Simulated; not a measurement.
Reactions of CH4ClInO, SMILES `C[O][InH][Cl]`.

Program: an electronic-structure code. Geometries: PBE0-D4/def2-TZVP. ΔE: electronic, gas phase. CBS: MP2 limit from def2 TZ/QZ plus the TZ coupled-cluster correction, frozen cores. This one scheme is used for every species. Functionals use def2-TZVPP. Open shells (•) are unrestricted, without spin–orbit coupling. Elements past krypton have def2 core potentials. For Br, I, In, Se outer-core shells are correlated without core-valence functions, which leaves a few kJ/mol of doubt a bond. Scalar relativity is left out up to krypton. One conformer a species, not always the lowest.

```json
{"reaction": "`C[O][InH][Cl]` + HBr → `C[O][InH][Br]` + HCl", "CCSD(T)/CBS(def2) (kJ/mol)": "-20"}
{"reaction": "`C[O][InH][Cl]` + HI → `[Cl][InH][I]` + CH₃OH", "CCSD(T)/CBS(def2) (kJ/mol)": "?"}
{"reaction": "`C[O][InH][Cl]` + `C=CC` → `C=C[CH2][InH][Cl]` + CH₃OH", "CCSD(T)/CBS(def2) (kJ/mol)": "41"}
{"reaction": "`C[O][InH][Cl]` + `O=C=NBCl` → `O=C=[N][InH][Cl]` + `COBCl`", "CCSD(T)/CBS(def2) (kJ/mol)": "-76"}
{"reaction": "`C[O][InH][Cl]` + NH₃ → `[NH2][InH][Cl]` + CH₃OH", "CCSD(T)/CBS(def2) (kJ/mol)": "17"}
{"reaction": "`C[O][InH][Cl]` + H₂O → `[OH][InH][Cl]` + CH₃OH", "CCSD(T)/CBS(def2) (kJ/mol)": "-1"}
{"reaction": "`C[O][InH][Cl]` + H₂Se → `[Cl][InH][SeH]` + CH₃OH", "CCSD(T)/CBS(def2) (kJ/mol)": "-82"}
{"reaction": "`C[O][InH][Cl]` + `CC1=C[SiH2]1` → `C[O][InH2]` + `ClCC1=C[SiH2]1`", "CCSD(T)/CBS(def2) (kJ/mol)": "?"}
{"reaction": "`C[O][InH][Cl]` → `[Cl][InH]`• + `C[O]`•", "CCSD(T)/CBS(def2) (kJ/mol)": "?"}
{"reaction": "`C[O][InH][Cl]` + CH₃OH → `C[O][InH][O]C` + HCl", "CCSD(T)/CBS(def2) (kJ/mol)": "98"}
```

(1) Fill in the missing values. (An estimate is asked.)

Largest T1 diagnostic: 0.019, for `C[O]`•.

Answers

(1) Computed: `C[O][InH][Cl]` + HI → `[Cl][InH][I]` + CH₃OH: -115.9 kJ/mol; `C[O][InH][Cl]` + `CC1=C[SiH2]1` → `C[O][InH2]` + `ClCC1=C[SiH2]1`: +196.3 kJ/mol; `C[O][InH][Cl]` → `[Cl][InH]`• + `C[O]`•: +344.7 kJ/mol.

Wall times of runs on species here (2 to 12 atoms): PBE0-D4/def2-TZVPP single point (24 runs), 0.2 to 4.5 s each; PBE0-D4/def2-TZVP relaxation (24 runs), 0.65 s to 2.8 min each; CCSD(T)/def2-TZVPP single point (24 runs), 0.25 s to 6.9 min each; PBE0-D4/def2-TZVP vibrational analysis (24 runs), 0.8 s to 4 min each. They ran on 2 to 4 threads of various AMD EPYC, Arm Neoverse and Intel Xeon processors (where recorded). Some hosts were shared, and the program was a development build.
